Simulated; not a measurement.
Values are calculated unless marked as measured or tabulated.
Es XXXVIII, 62 electrons, occupied as [Kr] 4d10 4f14 5s2.

Level of theory: scalar-relativistic Kohn-Sham, r2SCAN, spin-polarised, spherical densities, finite nucleus; meta-GGA in the generalised Kohn-Sham scheme; Fermi nuclear charge, rms radius 5.85 fm (estimated from 0.836 A^(1/3) + 0.57 fm) (a radial shooting solver on a logarithmic mesh with Libxc functionals).

Energy parts (eV):
| part | energy |
|---|---|
| total | -901413.08 |
| kinetic | 1099094.19 |
| electron-nucleus | -2237323.69 |
| Hartree | 250179.30 |
| exchange-correlation | -13362.89 |

Orbitals (lengths in bohr, moments of r in powers of bohr; r(max) is where P^2 peaks; r(90%) holds 90 % of the orbital's charge):
| orbital | occ. | eigenvalue (eV) | <r> | r(90%) | r(max) |
|---|---|---|---|---|---|
| 1s | 2 | -140389.9 | 0.01220 | 0.0228 | 0.007063 |
| 2s | 2 | -28052.55 | 0.05112 | 0.0802 | 0.04295 |
| 2p | 6 | -22890.22 | 0.04870 | 0.0798 | 0.03755 |
| 3s | 2 | -8149.243 | 0.1319 | 0.194 | 0.1221 |
| 3p | 6 | -6733.940 | 0.1378 | 0.206 | 0.1267 |
| 3d | 10 | -5643.517 | 0.1259 | 0.194 | 0.1040 |
| 4s | 2 | -3012.122 | 0.2814 | 0.401 | 0.2698 |
| 4p | 6 | -2543.740 | 0.3045 | 0.438 | 0.2911 |
| 4d | 10 | -2121.543 | 0.3121 | 0.458 | 0.2924 |
| 4f | 14 | -1698.136 | 0.2978 | 0.452 | 0.2487 |
| 5s | 2 | -1475.179 | 0.5305 | 0.738 | 0.5274 |

The highest occupied level is 5s at -1475.2 eV. For comparison, the ionisation energy in NIST's Atomic Spectra Database is 1480 eV (theoretical). In exact Kohn-Sham theory the highest level is minus the ionisation energy, but local and semilocal functionals leave it too shallow, through self-interaction and a potential that decays too fast; potentials with the right tail come closer. The electron density at the nucleus is 1.256e+07 e/bohr^3 (large components only). Summed over all electrons, <r^2> = 4.361 bohr^2, which gives a Langevin (diamagnetic) susceptibility term of -3.45 x 10^-6 cm^3/mol. The density falls to 0.001 e/bohr^3 at r = 1.15 bohr.

Beside tabulated values, note that scalar-relativistic runs lack spin-orbit coupling.

The calculation behind this needed 0.3 s (wall time) on one thread (processor not recorded).
